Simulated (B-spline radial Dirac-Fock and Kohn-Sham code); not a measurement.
Diagram lines of Np⁺

System: the Np⁺ ion in the configuration 1s2 2s2 2p6 3s2 3p6 3d10 4s2 4p6 4d10 4f14 5s2 5p6 5d10 5f4 6s2 6p6 7s1 7p1 (an excited configuration).

Level of theory: ΔSCF Dirac-Fock with Breit, self-energy and vacuum polarisation, finite nucleus, configuration average; a radial B-spline solver. A line energy is the difference of two single-hole energies; the list is a selection of electric-dipole transitions between resolved j subshells. No correlation.

| line | energy (eV) | wavelength (Å) |
| --- | --- | --- |
| Kβ2' | 117572.0 | 0.10545 |
| Kβ2'' | 117326.1 | 0.10567 |
| Kβ1 | 114221.8 | 0.10855 |
| Kβ3 | 113291.6 | 0.10944 |
| Kα1 | 101054.3 | 0.12269 |
| Kα2 | 97063.3 | 0.12774 |
| Lγ4 | 22216.5 | 0.55807 |
| Lγ6 | 21488.0 | 0.57699 |
| Lγ3 | 21341.0 | 0.58097 |
| Lγ2 | 21095.0 | 0.58774 |
| Lγ1 | 20780.5 | 0.59664 |
| Lγ5 | 20092.3 | 0.61707 |
| Lβ3 | 17990.8 | 0.68915 |
| Lβ1 | 17748.4 | 0.69856 |
| Lβ5 | 17505.7 | 0.70825 |
| Lβ7 | 17266.3 | 0.71807 |
| Lβ4 | 17060.6 | 0.72673 |
| Lβ2 | 16834.6 | 0.73648 |
| Lβ15 | 16789.5 | 0.73846 |
| Lβ6 | 16101.3 | 0.77003 |
| Lη | 15852.4 | 0.78212 |
| Lα1 | 13942.6 | 0.88925 |
| Lα2 | 13757.4 | 0.90122 |
| Lℓ | 11861.4 | 1.0453 |
| Mγ | 3667.1 | 3.3810 |
| Mβ | 3436.6 | 3.6078 |
| Mα1 | 3262.8 | 3.7999 |
| Mα2 | 3251.4 | 3.8132 |
| Mζ1 | 2575.2 | 4.8146 |
| Mζ2 | 2514.4 | 4.9310 |

Values without a named source are computed, but for edge energies of neutral atoms, which are taken from tables.
